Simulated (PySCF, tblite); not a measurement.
Isomers of C7H11 (doublet state), one GFN2-xTB conformer each. Single-point energies are computed at B3LYP/pcH-1 (PySCF, gas phase, no added dispersion term), electronic only. GFN2-xTB treats the open shell by occupation alone, and not every SCF solution was tested for stability.

Question: Rank them by B3LYP/pcH-1 energy, lowest first (kJ/mol).
A. `[CH3:1][CH:2][CH2:3][CH2:4][C:5]1=[CH:6][CH2:7]1` (doublet state) with C1–C2–C3–C4 90°, C2–C3–C4–C5 -179°, C3–C4–C5–C6 -1°
B. `[CH3:1][CH2:2][C:3]1=[C:4][CH2:5][C@H:6]1[CH3:7]` (doublet state) with C1–C2–C3–C4 119°
C. `CC1=C[CH]C[C@@H]1C` [radical]
D. `[CH3:1][C@@H:2]1[C@H:3]2[CH:4][CH2:5][CH2:6][C@@H:7]12` (doublet state) with C1–C2–C3–C4 156°, C2–C3–C4–C5 52°, C3–C4–C5–C6 17°, C4–C5–C6–C7 -17°
E. `[CH2:1]=[CH:2][C:3]([CH:4]=[CH2:5])[CH2:6][CH3:7]` (doublet state) with C1–C2–C3–C4 -2°, C2–C3–C4–C5 -178°, C2–C3–C6–C7 95°

Answer: C (0.0), E (44.0), D (95.3), B (212.8), A (262.0).

As drawn, the highest has a three-membered ring, which the lowest lacks. GFN2-xTB itself gives, in the same order: 0.0, 109.3, 57.2, 220.2, 297.2. Both levels put the same isomer lowest; measured from each level's own lowest isomer, the values differ by up to 65.3 kJ/mol (C=C[C](C=C)CC: 109.3 against 44.0).

What happens when harmonic zero-point energies from GFN2-xTB frequencies are added?

| SMILES | ZPE (kJ/mol) | electronic (kJ/mol) | with ZPE (kJ/mol) |
| --- | --- | --- | --- |
| CC1=C[CH]C[C@@H]1C | 410.5 | 0.0 | 0.0 |
| C=C[C](C=C)CC | 404.6 | 44.0 | 38.1 |
| C[C@@H]1[C@H]2[CH]CC[C@@H]12 | 412.2 | 95.3 | 96.9 |
| CCC1=[C]C[C@H]1C | 411.0 | 212.8 | 213.2 |
| C[CH]CCC1=CC1 | 400.2 | 262.0 | 251.7 |

The zero-point energies span 12.0 kJ/mol. The order is unchanged.

As an exercise, what shares would exp(−E/RT) give at 2000 K from these electronic energies alone (no entropy, no degeneracies)?

RT = 16.629 kJ/mol: CC1=C[CH]C[C@@H]1C 93.1 %, C=C[C](C=C)CC 6.6 %, C[C@@H]1[C@H]2[CH]CC[C@@H]12 0.3 %, CCC1=[C]C[C@H]1C under 0.1 %, C[CH]CCC1=CC1 under 0.1 %.

Wall-clock times with 18 atoms in the input: PySCF (5 runs), 41 s to 1.7 min each. They ran on one thread of various AMD EPYC, Arm Neoverse and Intel Xeon processors. Each time covers all that its run computed. The hosts were shared, so the times are rough.
